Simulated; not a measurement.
Reaction (SMILES): [CH3][Ge]([CH3])([Br])[Br] → [CH3] (CH3) + [CH3][Ge]([Br])[Br] (the C-Ge bond at the site shown breaks; other sites are not compared here)
Structures are relaxed separately at B3LYP-D3(BJ)/def2-TZVP.

Property: bond dissociation energy (electronic energy difference), in kJ/mol. Valence correlation only, unless marked. UHF or UKS for open shells. Spin-orbit coupling is left out. Frozen are the shells of the preceding noble gas and the d and f shells that filled before the atom's block. No relativistic terms. Basis-set limits of correlation are two-point, X^-3; Hartree-Fock from the larger set.

CCSD(T)/CBS(aug-cc-pVTZ,aug-cc-pVQZ) gives 349.8 kJ/mol.

Question: Another calculation gave 340.9 kJ/mol. Which level was it?
A) wB97X-V/def2-TZVPD
B) B3LYP/def2-TZVPD
C) LC-wPBE/def2-TZVPD
D) CAM-B3LYP/def2-TZVPD

Answer: C, LC-wPBE/def2-TZVPD. The others give 324.9 (CAM-B3LYP), 305.5 (B3LYP), 355.5 (wB97X-V) kJ/mol.
